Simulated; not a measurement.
Hs9+, configuration [Hg] 5f13 6p5.5 7p0.5 (fractional occupations, a model configuration). Calculated with a radial shooting solver on a logarithmic mesh with Libxc functionals: scalar-relativistic Kohn-Sham, PW91, spin-polarised, spherical densities, finite nucleus; open shells are filled with parallel spins first (spin-orbit coupling, left out, can overturn this in heavy ions); Fermi nuclear charge, rms radius 5.97 fm (estimated from 0.836 A^(1/3) + 0.57 fm).

X-ray form factor f0, the Fourier transform of the density (f0(0) = 99):

sin(theta)/lambda (1/angstrom)  f0 (electrons)
0.05                                    98.399
0.1                                     96.664
0.15                                    93.976
0.2                                     90.574
0.25                                    86.701
0.3                                     82.575
0.4                                     74.231
0.5                                     66.520
0.6                                     59.887
0.8                                     49.794
1                                       42.673
1.25                                    36.167
1.5                                     31.150
2                                       23.301

Run time: the calculation behind this took 0.33 s on one thread (processor not recorded).
